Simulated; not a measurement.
Values are calculated unless marked as measured or tabulated.
Trend from Rf to Hs: ionisation energy by Delta-SCF between NIST ground configurations, and size. Level of theory: non-relativistic Kohn-Sham, r2SCAN, spin-polarised, spherical densities, point nucleus; open shells are filled with parallel spins first (spin-orbit coupling, left out, can overturn this in heavy ions); meta-GGA in the generalised Kohn-Sham scheme (a radial shooting solver on a logarithmic mesh with Libxc functionals).

| species | configuration | configuration of the ion | IE (eV) | NIST (eV) | kind | -e(HOMO) (eV) | outermost | <r> outermost (bohr) | r at 0.001 e/bohr^3 (bohr) |
|---|---|---|---|---|---|---|---|---|---|
| Rf | [Rn] 5f14 6d2 7s2 | [Rn] 5f14 6d1 7s2 | 8.646 | 6.02 | theory | 3.771 (7s) | 7s | 4.34 | 5.32 |
| Db | [Rn] 5f14 6d3 7s2 | [Rn] 5f14 6d2 7s2 | 10.257 | 6.8 | theory | 3.837 (7s) | 7s | 4.24 | 5.23 |
| Sg | [Rn] 5f14 6d4 7s2 | [Rn] 5f14 6d3 7s2 | 11.805 | 7.8 | semi-emp. | 3.886 (7s) | 7s | 4.16 | 5.14 |
| Bh | [Rn] 5f14 6d5 7s2 | [Rn] 5f14 6d4 7s2 | 13.304 | 7.7 | semi-emp. | 3.925 (7s) | 7s | 4.10 | 5.07 |
| Hs | [Rn] 5f14 6d6 7s2 | [Rn] 5f14 6d5 7s2 | 11.017 | 7.6 | semi-emp. | 4.264 (7s) | 7s | 3.86 | 5.00 |

Reference values: NIST Atomic Spectra Database (exp. = measured, semi-emp. = semi-empirical, theory = theoretical value adopted there). Relativity is left out here, which matters for elements this heavy. Open shells are spherical and high-spin; term and fine-structure splittings are not resolved.

Run times: 10 timed runs behind this took 0.29 to 0.37 s of wall time each (median 0.3 s), on one thread (processor not recorded).
